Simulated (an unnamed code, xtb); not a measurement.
Two isomers of C5H6ClNO2

Structure a: `C=CO/C(=C\Cl)C(N)=O`, a singlet. Structure b: `C=C(Cl)/C(=N\C)C(=O)O`, a singlet. Both are isolated molecules in the gas phase, relaxed with r2SCAN-D4/def2-SVP; each stands in its lowest conformer found.

Question: Estimate which is lower in electronic energy at CCSD(T)/def2-SVP + ΔMP2/def2-TZVPP, and by roughly how much.

Answer: The CCSD(T)/def2-SVP + ΔMP2/def2-TZVPP calculation puts structure b lower, by 18.5 kJ/mol.

How the difference moves with the method:

```
                             level            geometry  E(b) − E(a) (kJ/mol)  departure from the last row (kJ/mol)  job, with rough time for the two
                          GFN2-xTB            GFN2-xTB                   −15.2                                  +3.3                      optimisation
                         HF/STO-3G            GFN2-xTB                   −34.3                                 −15.8              single point, 0.56 s
      r2SCAN-D4/def2-SVP//GFN2-xTB            GFN2-xTB                    +0.8                                 +19.3               single point, 5.1 s
                r2SCAN-D4/def2-SVP  r2SCAN-D4/def2-SVP                    −1.9                                 +16.7                optimisation, 90 s
                       HF/def2-SVP  r2SCAN-D4/def2-SVP                    −5.9                                 +12.6           part of the CCSD(T) run
                      MP2/def2-SVP  r2SCAN-D4/def2-SVP                   −29.0                                 −10.5           part of the CCSD(T) run
                  CCSD(T)/def2-SVP  r2SCAN-D4/def2-SVP                   −27.5                                  −9.0                      single point
CCSD(T)/def2-SVP + ΔMP2/def2-TZVPP  r2SCAN-D4/def2-SVP                   −18.5                                                     single point, 3 min
```

As drawn, b has 1 C–C, 1 C=N, 1 C–H, 1 O–H in place of 1 C=C, 1 C–O, 2 N–H.

r2SCAN-D4/def2-SVP//GFN2-xTB, r2SCAN-D4/def2-SVP find them nearly level. The largest departure from CCSD(T)/def2-SVP + ΔMP2/def2-TZVPP is that of r2SCAN-D4/def2-SVP//GFN2-xTB, 19.3 kJ/mol. The last row adds to CCSD(T) the change of the MP2 difference between the two basis sets, here +9.0 kJ/mol.

With thermal terms from frequencies at re-optimised GFN2-xTB minima (ideal gas, soft modes damped towards free rotors, one conformer each, 298.15 K, 1 atm): on the last row, ΔE + ΔZPE = −18.5, ΔH = −18.5, ΔG = −18.2 kJ/mol.

The correlated steps freeze 13 core orbitals. Codes used: unnamed code, xtb 6.7.1; the last row on 4 threads of Arm Neoverse V1 on a shared host.
